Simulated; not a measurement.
# Molecular dynamics of C₂HFZn

The input (input.yaml):

```yaml
crystal:
  periodic: [false, false, false]
  atoms:
    - { symbol: C, position_ang: [1.009704, 0.88019, 0.896597] }
    - { symbol: C, position_ang: [0.242332, 0.210985, 0.206762] }
    - { symbol: Zn, position_ang: [-0.920514, -0.802605, -0.822445] }
    - { symbol: F, position_ang: [-2.01767, -1.758521, -1.784582] }
    - { symbol: H, position_ang: [1.686148, 1.469951, 1.503668] }
basis:
  gaussian: { orbitals: def2-SVP }
hamiltonian:
  xc: pbe
  dispersion: d4
md:
  timestep: 0.5
  n_steps: 150
  ensemble: nvt_langevin
  temperature: 50.0
  initial_velocities: maxwell_boltzmann
  seed: 915590
  friction: 0.001
```

Launched with:

```bash
$ dft run input.yaml --threads 1 --pin off --max-ram 2048MiB --backend cpu --events-out ev --progress --plain --runs-dir out
```

It starts from a relaxed structure.

Output, in part (one step line in 3, the closing report, with atoms numbered from 0):

```
md step     0: t =     0.00 fs  T =    40.0 K  F+E_penalty+E_count = -53202.34892631 eV  E_kin = 0.025852 eV  (27 SCF iters)
md step     3: t =     1.50 fs  T =    38.2 K  F+E_penalty+E_count = -53202.34847940 eV  E_kin = 0.024678 eV  (20 SCF iters)
md step     6: t =     3.00 fs  T =    37.4 K  F+E_penalty+E_count = -53202.34799728 eV  E_kin = 0.024203 eV  (20 SCF iters)
md step     9: t =     4.50 fs  T =    38.8 K  F+E_penalty+E_count = -53202.34779087 eV  E_kin = 0.025105 eV  (20 SCF iters)
md step    12: t =     6.00 fs  T =    40.6 K  F+E_penalty+E_count = -53202.34741970 eV  E_kin = 0.026241 eV  (20 SCF iters)
md step    15: t =     7.50 fs  T =    41.8 K  F+E_penalty+E_count = -53202.34723698 eV  E_kin = 0.027014 eV  (21 SCF iters)
md step    18: t =     9.00 fs  T =    41.9 K  F+E_penalty+E_count = -53202.34734493 eV  E_kin = 0.027056 eV  (23 SCF iters)
md step    21: t =    10.50 fs  T =    40.4 K  F+E_penalty+E_count = -53202.34668850 eV  E_kin = 0.026122 eV  (24 SCF iters)
md step    24: t =    12.00 fs  T =    40.0 K  F+E_penalty+E_count = -53202.34552483 eV  E_kin = 0.025846 eV  (23 SCF iters)
md step    27: t =    13.50 fs  T =    40.0 K  F+E_penalty+E_count = -53202.34549678 eV  E_kin = 0.025848 eV  (23 SCF iters)
md step    30: t =    15.00 fs  T =    40.8 K  F+E_penalty+E_count = -53202.34581851 eV  E_kin = 0.026400 eV  (24 SCF iters)
md step    33: t =    16.50 fs  T =    41.3 K  F+E_penalty+E_count = -53202.34519160 eV  E_kin = 0.026706 eV  (23 SCF iters)
md step    36: t =    18.00 fs  T =    39.4 K  F+E_penalty+E_count = -53202.34442973 eV  E_kin = 0.025490 eV  (23 SCF iters)
md step    39: t =    19.50 fs  T =    38.7 K  F+E_penalty+E_count = -53202.34407773 eV  E_kin = 0.025018 eV  (23 SCF iters)
md step    42: t =    21.00 fs  T =    39.2 K  F+E_penalty+E_count = -53202.34363756 eV  E_kin = 0.025348 eV  (23 SCF iters)
md step    45: t =    22.50 fs  T =    38.0 K  F+E_penalty+E_count = -53202.34302863 eV  E_kin = 0.024590 eV  (23 SCF iters)
md step    48: t =    24.00 fs  T =    38.4 K  F+E_penalty+E_count = -53202.34297732 eV  E_kin = 0.024808 eV  (23 SCF iters)
md step    51: t =    25.50 fs  T =    38.2 K  F+E_penalty+E_count = -53202.34238321 eV  E_kin = 0.024716 eV  (24 SCF iters)
md step    54: t =    27.00 fs  T =    36.7 K  F+E_penalty+E_count = -53202.34092488 eV  E_kin = 0.023743 eV  (22 SCF iters)
md step    57: t =    28.50 fs  T =    35.2 K  F+E_penalty+E_count = -53202.34018386 eV  E_kin = 0.022743 eV  (23 SCF iters)
md step    60: t =    30.00 fs  T =    33.6 K  F+E_penalty+E_count = -53202.34028785 eV  E_kin = 0.021733 eV  (23 SCF iters)
md step    63: t =    31.50 fs  T =    32.1 K  F+E_penalty+E_count = -53202.33987037 eV  E_kin = 0.020749 eV  (23 SCF iters)
md step    66: t =    33.00 fs  T =    32.9 K  F+E_penalty+E_count = -53202.33878654 eV  E_kin = 0.021231 eV  (20 SCF iters)
md step    69: t =    34.50 fs  T =    30.9 K  F+E_penalty+E_count = -53202.33787100 eV  E_kin = 0.019968 eV  (20 SCF iters)
md step    72: t =    36.00 fs  T =    31.5 K  F+E_penalty+E_count = -53202.33722345 eV  E_kin = 0.020349 eV  (20 SCF iters)
md step    75: t =    37.50 fs  T =    29.8 K  F+E_penalty+E_count = -53202.33674754 eV  E_kin = 0.019270 eV  (28 SCF iters)
md step    78: t =    39.00 fs  T =    29.6 K  F+E_penalty+E_count = -53202.33688227 eV  E_kin = 0.019113 eV  (20 SCF iters)
md step    81: t =    40.50 fs  T =    28.4 K  F+E_penalty+E_count = -53202.33691188 eV  E_kin = 0.018369 eV  (20 SCF iters)
md step    84: t =    42.00 fs  T =    27.4 K  F+E_penalty+E_count = -53202.33591797 eV  E_kin = 0.017726 eV  (20 SCF iters)
md step    87: t =    43.50 fs  T =    27.3 K  F+E_penalty+E_count = -53202.33492787 eV  E_kin = 0.017666 eV  (20 SCF iters)
md step    90: t =    45.00 fs  T =    29.9 K  F+E_penalty+E_count = -53202.33518784 eV  E_kin = 0.019315 eV  (20 SCF iters)
md step    93: t =    46.50 fs  T =    31.4 K  F+E_penalty+E_count = -53202.33547056 eV  E_kin = 0.020322 eV  (20 SCF iters)
md step    96: t =    48.00 fs  T =    32.3 K  F+E_penalty+E_count = -53202.33522838 eV  E_kin = 0.020853 eV  (20 SCF iters)
md step    99: t =    49.50 fs  T =    33.0 K  F+E_penalty+E_count = -53202.33464348 eV  E_kin = 0.021328 eV  (20 SCF iters)
md step   102: t =    51.00 fs  T =    31.9 K  F+E_penalty+E_count = -53202.33341285 eV  E_kin = 0.020610 eV  (20 SCF iters)
md step   105: t =    52.50 fs  T =    30.3 K  F+E_penalty+E_count = -53202.33228952 eV  E_kin = 0.019571 eV  (20 SCF iters)
md step   108: t =    54.00 fs  T =    30.7 K  F+E_penalty+E_count = -53202.33271521 eV  E_kin = 0.019847 eV  (20 SCF iters)
md step   111: t =    55.50 fs  T =    31.7 K  F+E_penalty+E_count = -53202.33335291 eV  E_kin = 0.020476 eV  (20 SCF iters)
md step   114: t =    57.00 fs  T =    30.4 K  F+E_penalty+E_count = -53202.33262067 eV  E_kin = 0.019656 eV  (20 SCF iters)
md step   117: t =    58.50 fs  T =    29.5 K  F+E_penalty+E_count = -53202.33152211 eV  E_kin = 0.019079 eV  (20 SCF iters)
md step   120: t =    60.00 fs  T =    28.9 K  F+E_penalty+E_count = -53202.33080718 eV  E_kin = 0.018697 eV  (20 SCF iters)
md step   123: t =    61.50 fs  T =    25.7 K  F+E_penalty+E_count = -53202.33067787 eV  E_kin = 0.016641 eV  (20 SCF iters)
md step   126: t =    63.00 fs  T =    26.1 K  F+E_penalty+E_count = -53202.33155503 eV  E_kin = 0.016888 eV  (20 SCF iters)
md step   129: t =    64.50 fs  T =    26.3 K  F+E_penalty+E_count = -53202.33240060 eV  E_kin = 0.016973 eV  (20 SCF iters)
md step   132: t =    66.00 fs  T =    25.7 K  F+E_penalty+E_count = -53202.33217690 eV  E_kin = 0.016582 eV  (28 SCF iters)
md step   135: t =    67.50 fs  T =    24.7 K  F+E_penalty+E_count = -53202.33129764 eV  E_kin = 0.015990 eV  (20 SCF iters)
md step   138: t =    69.00 fs  T =    25.3 K  F+E_penalty+E_count = -53202.33131803 eV  E_kin = 0.016337 eV  (23 SCF iters)
md step   141: t =    70.50 fs  T =    26.0 K  F+E_penalty+E_count = -53202.33243980 eV  E_kin = 0.016791 eV  (23 SCF iters)
md step   144: t =    72.00 fs  T =    27.8 K  F+E_penalty+E_count = -53202.33320205 eV  E_kin = 0.017984 eV  (23 SCF iters)
md step   147: t =    73.50 fs  T =    29.0 K  F+E_penalty+E_count = -53202.33281869 eV  E_kin = 0.018748 eV  (23 SCF iters)
md step   150: t =    75.00 fs  T =    27.6 K  F+E_penalty+E_count = -53202.33139963 eV  E_kin = 0.017859 eV  (29 SCF iters)
Total energy: -53202.33145039 eV, -1955.1496189663 hartree
Atom 0 at     1.129574     0.670394     0.972553 Å, force     0.346080     0.263117     0.267805 eV/Å
Atom 1 at     0.243977     0.166339     0.293630 Å, force    -0.369938    -0.232118    -0.270614 eV/Å
Atom 2 at    -0.951161    -0.744552    -0.789747 Å, force     0.058593    -0.136192    -0.103916 eV/Å
Atom 3 at    -1.913172    -1.722834    -1.872171 Å, force    -0.040786     0.096009     0.071052 eV/Å
Atom 4 at     1.909306     1.133296     1.563535 Å, force     0.006050     0.009185     0.035674 eV/Å
Dipole moment:     0.207415     0.230802     0.251144 e Å
```

All steps were run. The mean temperature of the second half is 42 % below the set value. A run of 0.075 ps of so small a system gives no equilibrium averages.

The same pairs are bonded in the first frame and the last. Pairs count as bonded within 1.25 times the sum of covalent radii (0.12 Å more for H–H).

Last frame:

```xyz
5
Properties=species:S:1:pos:R:3
C 1.130 0.670 0.973
C 0.244 0.166 0.294
Zn -0.951 -0.745 -0.790
F -1.913 -1.723 -1.872
H 1.909 1.133 1.563
```

Run time: 4.1 min on 1 thread of Arm Neoverse V2, on a shared host, peak memory 0.13 GiB.
